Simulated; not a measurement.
Program: an electronic-structure code.

Input file:

```yaml
crystal:
  periodic: [false, false, false]
  atoms:
    - { symbol: Al, position_ang: [-0.56759, 1.60249, 0.23118] }
    - { symbol: C, position_ang: [0.22741, -0.14475, 0.69751] }
    - { symbol: B, position_ang: [-0.32889, -1.48958, 0.26968] }
    - { symbol: C, position_ang: [0.57136, -0.73841, -0.71104] }
    - { symbol: H, position_ang: [-0.67373, 1.98457, -1.27339] }
    - { symbol: H, position_ang: [-1.10366, 2.65265, 1.24194] }
    - { symbol: H, position_ang: [1.00463, -0.1411, 1.46353] }
    - { symbol: H, position_ang: [-0.85636, -2.47261, 0.56711] }
    - { symbol: H, position_ang: [0.14787, -0.18349, -1.55227] }
    - { symbol: H, position_ang: [1.57895, -1.06977, -0.93425] }
basis:
  gaussian: { orbitals: def2-SVP }
hamiltonian:
  xc: hf
neb:
  order_check: false
  images: 7
  f_tol: 0.05
  max_iterations: 8
  final_atoms:
    - { symbol: Al, position: [-0.56759, 1.60249, 0.23118] }
    - { symbol: C, position: [0.22741, -0.14475, 0.69751] }
    - { symbol: B, position: [0.42485, -0.65481, 2.11241] }
    - { symbol: C, position: [-0.94505, -0.84829, 1.46243] }
    - { symbol: H, position: [-0.67373, 1.98457, -1.27339] }
    - { symbol: H, position: [-1.10366, 2.65265, 1.24194] }
    - { symbol: H, position: [0.72234, -0.6891, -0.10847] }
    - { symbol: H, position: [1.15455, -0.91688, 2.96791] }
    - { symbol: H, position: [-1.78328, -0.1916, 1.70957] }
    - { symbol: H, position: [-1.29766, -1.82331, 1.14643] }
  initial_path: idpp
```

Launched with:

```bash
$ dft run input.yaml --threads 1 --pin off --max-ram 2048MiB --backend cpu --events-out ev --progress --plain --runs-dir out
```

Task: What happens when this is run?

Result: The input was rejected before any iteration.

```
Error: 10 input errors — fix all and re-run
  1. invalid value for `neb.final_atoms`: atom 0 takes position alone, and under basis.gaussian position_ang alone
  2. invalid value for `neb.final_atoms`: atom 1 takes position alone, and under basis.gaussian position_ang alone
  3. invalid value for `neb.final_atoms`: atom 2 takes position alone, and under basis.gaussian position_ang alone
  4. invalid value for `neb.final_atoms`: atom 3 takes position alone, and under basis.gaussian position_ang alone
  5. invalid value for `neb.final_atoms`: atom 4 takes position alone, and under basis.gaussian position_ang alone
  6. invalid value for `neb.final_atoms`: atom 5 takes position alone, and under basis.gaussian position_ang alone
  7. invalid value for `neb.final_atoms`: atom 6 takes position alone, and under basis.gaussian position_ang alone
  8. invalid value for `neb.final_atoms`: atom 7 takes position alone, and under basis.gaussian position_ang alone
  9. invalid value for `neb.final_atoms`: atom 8 takes position alone, and under basis.gaussian position_ang alone
 10. invalid value for `neb.final_atoms`: atom 9 takes position alone, and under basis.gaussian position_ang alone
```

Time and hardware: the run behind this (10 atoms in its input) lasted 0.03 s of wall time on one thread of Arm Neoverse V1. The host was shared, so the time is rough. The program was a development build.
